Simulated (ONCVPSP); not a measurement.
Building the ONCV potential for Pb (PBE, scalar-relativistic).

The input file (ONCVPSP 4.0.1):

```
# ATOM AND REFERENCE CONFIGURATION
# atsym  z   nc   nv     iexc    psfile
  Pb 82.00   13    2        4      upf
#
#   n    l    f
    1    0    2.00
    2    0    2.00
    2    1    6.00
    3    0    2.00
    3    1    6.00
    3    2   10.00
    4    0    2.00
    4    1    6.00
    4    2   10.00
    4    3   14.00
    5    0    2.00
    5    1    6.00
    5    2   10.00
    6    0    2.00
    6    1    1.75
#
# PSEUDOPOTENTIAL AND OPTIMIZATION
# lmax
    2
#
#   l,   rc,      ep,       ncon, nbas, qcut
    0    1.70    0.00    4    9    3.10
    1    0.90    0.00    4    8    9.90
    2    1.40    0.13    4    7    6.50
#
# LOCAL POTENTIAL
# lloc, lpopt,  rc(5),   dvloc0
    4    5    0.85    0.00
#
# VANDERBILT-KLEINMAN-BYLANDER PROJECTORs
# l, nproj, debl
    0    2    2.90
    1    3    1.50
    2    3    1.30
#
# MODEL CORE CHARGE
# icmod, fcfact, rcfact
    0    0.00    0.00
#
# LOG DERIVATIVE ANALYSIS
# epsh1, epsh2, depsh
   -2.00    5.00    0.02
#
# OUTPUT GRID
# rlmax, drl
    6.00    0.01
#
# TEST CONFIGURATIONS
# ncnf
    4
# nvcnf
#   n    l    f
    2
    6    0    2.00
    6    1    2.00
#
    2
    6    0    2.00
    6    1    1.00
#
    2
    6    0    2.00
    6    1    0.00
#
    2
    6    0    1.00
    6    1    2.00
#
```

Command:

```bash
oncvpsp.x < Pb.dat > Pb.out
```

The program printed (shortened: citation, most of the input echo, consistency checks and plot data are left out):

```
[... start of the log left out ...]
Calculating optimized projector #   3

 for l=   2

    Fraction of norm inside rc  0.042495
    Optimizing pswf for qcut=   6.50 a_B^-1,  ecut=  21.15 Ha
    Residual kinetic energy error=  2.27D-03 Ha

    Energy error per electron        Cutoff
         Ha          eV             Ha
         0.01000     0.27211       17.74
         0.00100     0.02721       22.82
         0.00010     0.00272       36.82
         0.00001     0.00027       70.52

Construct Vanderbilt / Kleinmman-Bylander projectors

B matrix Hermiticity error, ll=   0
   1   2   -2.4648E-04

  Orthonormal projector coefficients  2.3926E+01  3.6490E+00

B matrix Hermiticity error, ll=   1
   1   2    7.2952E-05
   1   3   -1.3690E-04
   2   3    8.0459E-05

  Orthonormal projector coefficients -2.7068E+02  2.7824E+01  6.5040E+00

B matrix Hermiticity error, ll=   2
   1   2    4.2766E-05
   1   3   -8.1309E-05
   2   3    6.8521E-05

  Orthonormal projector coefficients -9.5030E+01  1.2914E+01  2.0147E+00
oncvpsp: lschvkbb ERROR   2   1 100
```

The run stopped because the bound-state solver with the separable projectors failed.

The run took about 2.3 s on one core of a shared server CPU.
